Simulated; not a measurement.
[W(SiF3)(CO)5]- (SiWC5O5F3⁻). Charge -1, multiplicity 1. Geometry r2SCAN-D4/def2-SVP.

Cartesian coordinates in Å:
```
W -0.242 0.044 0.548
Si 0.781 -0.141 -1.804
F 2.342 -0.655 -1.887
F 0.855 1.230 -2.709
F 0.056 -1.169 -2.863
C -1.028 0.185 2.409
O -1.475 0.264 3.481
C -0.880 1.912 -0.023
O -1.222 2.958 -0.386
C 0.508 -1.843 0.851
O 0.943 -2.909 0.982
C 1.571 0.839 1.094
O 2.606 1.286 1.359
C -1.939 -0.770 -0.274
O -2.875 -1.230 -0.778
```

In the def2 sets W takes a core potential; there is no spin–orbit coupling.

**Question.** Estimate the orbital energies around the gap (eV) with PBE-D4/def2-SVPD, PBE-D4/def2-TZVPD, r2SCAN-D4/def2-TZVPD, PBE0-D4/def2-SVPD, PBE0-D4/def2-TZVPD.

**Answer.** 
```csv
orbital,PBE-D4/def2-SVPD,PBE-D4/def2-TZVPD,r2SCAN-D4/def2-TZVPD,PBE0-D4/def2-SVPD,PBE0-D4/def2-TZVPD
HOMO−9,-6.54,-6.46,-6.98,-8.64,-8.54
HOMO−8,-6.33,-6.30,-6.78,-8.15,-8.10
HOMO−7,-6.32,-6.29,-6.77,-8.14,-8.09
HOMO−6,-5.76,-5.68,-6.19,-7.80,-7.71
HOMO−5,-5.76,-5.68,-6.19,-7.79,-7.71
HOMO−4,-5.50,-5.41,-5.93,-7.58,-7.47
HOMO−3,-3.12,-3.07,-3.33,-4.31,-4.25
HOMO−2,-2.59,-2.48,-2.62,-3.42,-3.30
HOMO−1,-2.31,-2.21,-2.36,-3.18,-3.06
HOMO,-2.31,-2.20,-2.35,-3.18,-3.06
LUMO,0.97,1.07,1.20,1.82,1.92
LUMO+1,0.98,1.08,1.20,1.82,1.92
LUMO+2,1.19,1.29,1.45,2.00,2.11
LUMO+3,1.36,1.48,1.64,2.26,2.38
LUMO+4,1.77,1.87,2.08,2.75,2.85
LUMO+5,1.78,1.88,2.08,2.76,2.86
```

Wall time of the runs with 15 atoms in the input: PBE-D4/def2-SVPD single point, 19 s; PBE0-D4/def2-SVPD single point, 38 s; PBE-D4/def2-TZVPD single point, 50 s; r2SCAN-D4/def2-TZVPD single point, 78 s; PBE0-D4/def2-TZVPD single point, 1.7 min. They ran on 4 threads of Intel Xeon at 2.5 GHz. This isn't a like-for-like benchmark. The hosts were shared, so the times are rough. The program was a development build.
